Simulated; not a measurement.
Cm II, 95 electrons, occupied as [Rn] 5f7 7s2.

All-electron calculation, scalar-relativistic Kohn-Sham, PBE, spin-polarised, spherical densities, point nucleus; open shells are filled with parallel spins first (spin-orbit coupling, left out, can overturn this in heavy ions); hard spherical wall at 3.5 bohr. Program: a radial shooting solver on a logarithmic mesh with Libxc functionals.

Energy parts (eV):
| part | energy |
|---|---|
| total | -849655.52 |
| kinetic | 1021061.57 |
| electron-nucleus | -2170902.58 |
| Hartree | 314081.77 |
| exchange-correlation | -13896.29 |

Orbitals (lengths in bohr, moments of r in powers of bohr; <r^-3> diverges for s and p1/2; r(max) is where P^2 peaks):
| orbital | occ. | eigenvalue (eV) | <r^-3> | r(max) | <1/r> | <r^4> |
|---|---|---|---|---|---|---|
| 1s down | 1 | -128981.9 | - | 0.007486 | 133.4 | 1.547e-07 |
| 1s up | 1 | -128981.9 | - | 0.007486 | 133.4 | 1.547e-07 |
| 2s up | 1 | -24516.35 | - | 0.04511 | 31.43 | 0.00002075 |
| 2s down | 1 | -24516.33 | - | 0.04511 | 31.43 | 0.00002075 |
| 2p up | 3 | -20020.76 | 57110 | 0.03909 | 25.51 | 0.00001985 |
| 2p down | 3 | -20020.74 | 57110 | 0.03909 | 25.51 | 0.00001985 |
| 3s up | 1 | -6274.962 | - | 0.1281 | 11.53 | 0.0007307 |
| 3s down | 1 | -6274.152 | - | 0.1281 | 11.53 | 0.0007305 |
| 3p up | 3 | -5040.905 | 14090 | 0.1321 | 9.879 | 0.0009046 |
| 3p down | 3 | -5040.049 | 14090 | 0.1321 | 9.879 | 0.0009045 |
| 3d up | 5 | -4046.650 | 1501 | 0.1082 | 9.117 | 0.0007026 |
| 3d down | 5 | -4045.981 | 1502 | 0.1082 | 9.118 | 0.0007024 |
| 4s up | 1 | -1639.107 | - | 0.2846 | 5.041 | 0.01444 |
| 4s down | 1 | -1638.587 | - | 0.2846 | 5.040 | 0.01444 |
| 4p up | 3 | -1237.083 | 3790 | 0.3065 | 4.376 | 0.02057 |
| 4p down | 3 | -1236.657 | 3789 | 0.3066 | 4.375 | 0.02056 |
| 4d up | 5 | -859.0106 | 371.3 | 0.3092 | 3.952 | 0.02552 |
| 4d down | 5 | -858.5372 | 371.2 | 0.3092 | 3.951 | 0.02548 |
| 4f up | 7 | -467.2352 | 84.51 | 0.2663 | 3.612 | 0.02746 |
| 4f down | 7 | -466.4648 | 84.49 | 0.2664 | 3.613 | 0.02735 |
| 5s up | 1 | -372.4181 | - | 0.5853 | 2.301 | 0.2477 |
| 5s down | 1 | -369.8599 | - | 0.5843 | 2.309 | 0.2449 |
| 5p up | 3 | -246.0738 | 935.5 | 0.6533 | 1.968 | 0.4156 |
| 5p down | 3 | -242.7176 | 945.7 | 0.6517 | 1.977 | 0.4104 |
| 5d up | 5 | -120.1652 | 75.84 | 0.7331 | 1.644 | 0.8258 |
| 5d down | 5 | -116.1094 | 76.84 | 0.7303 | 1.652 | 0.8194 |
| 6s up | 1 | -56.4686 | - | 1.234 | 0.9819 | 5.768 |
| 6s down | 1 | -52.6206 | - | 1.240 | 0.9687 | 6.065 |
| 6p up | 3 | -26.2907 | 153.1 | 1.486 | 0.7842 | 11.81 |
| 6p down | 3 | -23.4627 | 143.8 | 1.506 | 0.7673 | 12.53 |
| 5f up | 7 | -6.6748 | 8.514 | 0.9242 | 1.099 | 5.020 |
| 5f down | 0 | -2.6321 | 8.289 | 0.9225 | 1.081 | 5.611 |
| 6d up | 0 | 2.6654 | 10.35 | 1.958 | 0.6203 | 22.96 |
| 6d down | 0 | 4.3681 | 9.694 | 1.997 | 0.6083 | 23.82 |
| 7s up | 1 | 9.8478 | - | 2.426 | 0.6052 | 34.43 |
| 7s down | 1 | 11.2408 | - | 2.442 | 0.6069 | 34.75 |
| 7p up | 0 | 27.7974 | 131.2 | 2.602 | 0.6351 | 37.00 |
| 7p down | 0 | 29.4080 | 132.8 | 2.615 | 0.6400 | 36.89 |
| 6f up | 0 | 33.6031 | 3.833 | 2.456 | 0.6441 | 33.81 |
| 6f down | 0 | 35.0084 | 4.069 | 2.473 | 0.6578 | 33.86 |

The highest occupied level is 7s down at 11.241 eV. The configuration is held as typed, so some empty levels lie below it. Spin moment in Bohr magnetons: 7.

Time and hardware: the run behind this took 0.47 s of wall time on one thread (processor not recorded).
